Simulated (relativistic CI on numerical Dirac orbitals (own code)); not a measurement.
# What each ingredient does to the levels of Cm²³⁺

Base calculation: Dirac-Coulomb-Breit CI, orbitals from a KLI potential per configuration, a model potential for QED, unscaled Slater integrals.

Configuration list (outside the closed core [Kr] 4d10 4f14): 5s²5p⁶5d⁵, 5s²5p⁶5d⁴5f, 5s²5p⁵5d⁶, 5s²5p⁶5d⁴6p, 5s²5p⁶5d³5f6s, 5s²5p⁶5d³6s6p, 5s²5p⁶5d³6s², 5s²5p⁶5d²5f6s², 5s²5p⁶5d²6s²6p, 5p⁶5d⁷, 5p⁵5d⁸. Double excitations out of closed p, d and f shells are left out; levels of such configurations are missing from the list, as are those of other unlisted configurations, and high levels can miss mixing partners.

Variants: (1) configuration mixing switched off. Shifts of the energy above 5s²5p⁶5d⁵ ⁴P5/2, in cm⁻¹, for the lowest level and the first level of each name with at least 55 % of one term (blank where a level changes its place among those of its configuration and J or its character, or is not in the variant):

| Level | Base | Δ(1) |
| --- | --- | --- |
| 5s²5p⁶5d⁵ ⁴P5/2 | 0 | 0 |
| 5s²5p⁶5d⁵ ²D3/2 | 168826 | +256 |
| 5s²5p⁶5d⁵ ⁴D1/2 | 219578 | -235 |
| 5s²5p⁶5d⁵ ²I13/2 | 222902 | -265 |
| 5s²5p⁶5d⁵ ²G7/2 | 244446 | -262 |
| 5s²5p⁶5d⁵ ⁴F5/2 | 245660 | +81 |
| 5s²5p⁶5d⁵ ²G9/2 | 278268 | +104 |
| 5s²5p⁶5d⁵ ²P3/2 | 308389 | +141 |
| 5s²5p⁶5d⁵ ²P1/2 | 385416 | -12 |
| 5s²5p⁵5d⁶ ⁴H°13/2 | 1086533 | +6018 |
| 5s²5p⁵5d⁶ ⁴I°15/2 | 1112060 | +3864 |

At this charge energies of transitions that change n are usually good to better than 1 %, and those within a shell (Δn = 0) to a few per cent. Terms inside the open d or f shell come out 10 to 20 % too wide with unscaled integrals.

Ionisation energy from the two ground configurations alone: base 610.755 eV. The NIST ASD value (theoretical) is 611 eV.

LS names give the leading component of a level, which can be under half, so a name can repeat, a term be missing and a line seem to break the LS rules.

Cost: of two timed runs behind this, the shorter needed 1.4 s of wall time and the longer 1.5 s, on one thread of Arm Neoverse V1. The hosts were shared with other jobs, which can slow a run.
